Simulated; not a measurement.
Compare A (`NC(F)(F)O[SiH3]`) with its isomer B (`N[SiH](F)OCF`).

Calculated with an electronic-structure code (gas phase, PBE0-D4/def2-TZVP geometries, no zero-point term in ΔE). CCSD(T)/CBS adds triple-zeta CCSD(T) − MP2 to the extrapolated MP2 energy (def2 sets, frozen cores). DFT in def2-TZVPP. B3LYP here is the variant with VWN-RPA as its local correlation; programs differ in this. One conformer a species, not always the lowest.

Question: Which is lower in electronic energy at CCSD(T)/CBS, and by how much? (Best estimate.)

Answer: the program gave: B, by 278.2 kJ/mol.

Question: Give E(B) − E(A) in kJ/mol with ωB97M-V, B2PLYP, CCSD(T)/def2-TZVPP, PBE0-D4, B3LYP-D4, B3LYP, MP2/def2-TZVPP. (An estimate is asked.)

Answer: the program gave: ωB97M-V -262.3, B2PLYP -273.8, CCSD(T)/def2-TZVPP -267.5, PBE0-D4 -255.4, B3LYP-D4 -268.9, B3LYP -269.0, MP2/def2-TZVPP -279.8. None reverses the order clearly.

Largest T1 diagnostic: 0.012.

From PBE to PBE0 (25 % exact exchange), in def2-TZVPP and without D4, E(B) − E(A) moves by −4.9 kJ/mol.

Wall times of runs on species here (11 atoms): PBE0-D4/def2-TZVPP single point (2 runs), 1.4 to 3.3 s each; CCSD(T)/def2-TZVPP single point (2 runs), 92 s to 5.3 min each. They ran on 4 threads of AMD EPYC 9R45 or Arm Neoverse V2. The hosts were shared with other jobs. The program was a development build.
